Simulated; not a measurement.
`CNBCN` + HBr → `CNBCBr` + NH₃  (substitution at a C–N bond)

Program: an electronic-structure code. Geometries: PBE0-D4/def2-TZVP. ΔE: electronic, gas phase. CCSD(T)/CBS adds triple-zeta CCSD(T) − MP2 to the extrapolated MP2 energy (def2 sets, frozen cores). This one scheme is used for every species. Functionals use def2-TZVPP. B3LYP here is the variant with VWN-RPA as its local correlation; programs differ in this. For Br outer-core shells are correlated without core-valence functions, which leaves a few kJ/mol of doubt a bond. Scalar relativity is left out up to krypton. Each species was taken in one conformer, which may not be the lowest.

Task: Is it downhill or uphill in electronic energy at CCSD(T)/CBS, and by how much? (Best estimate.)

Result: the program gave: Downhill: ΔE = -10.4 kcal/mol.

Task: What do these levels give: PBE-D4, r2SCAN-D4, ωB97X-V, PBE, B3LYP, HF/CBS(def2)? (Best estimate.)

Result: the program gave: PBE-D4 -9.7, r2SCAN-D4 -9.8, ωB97X-V -8.6, PBE -8.9, B3LYP -8.6, HF/CBS(def2) -7.6 kcal/mol.

Largest T1 diagnostic among the species: 0.011.

In def2-TZVPP, CCSD(T) changes the Hartree–Fock value by −2.2 kcal/mol (the triples alone add −0.6 kcal/mol) and MP2 changes it by −3.5 kcal/mol. The D4 term adds −1.3 kcal/mol with B3LYP and −0.7 kcal/mol with PBE0; it sums over pairs of atoms, weighted by their polarisabilities, and B3LYP, whose exchange is more repulsive, gets the larger term.

Wall times of runs on species here (2 to 14 atoms): PBE0-D4/def2-TZVPP single point (4 runs), 0.46 to 4 s each; CCSD(T)/def2-TZVPP single point (4 runs), 0.89 s to 7.2 min each. They ran on 2 to 4 threads of various AMD EPYC and Arm Neoverse processors. The hosts were shared, so the times are rough. The program was a development build.
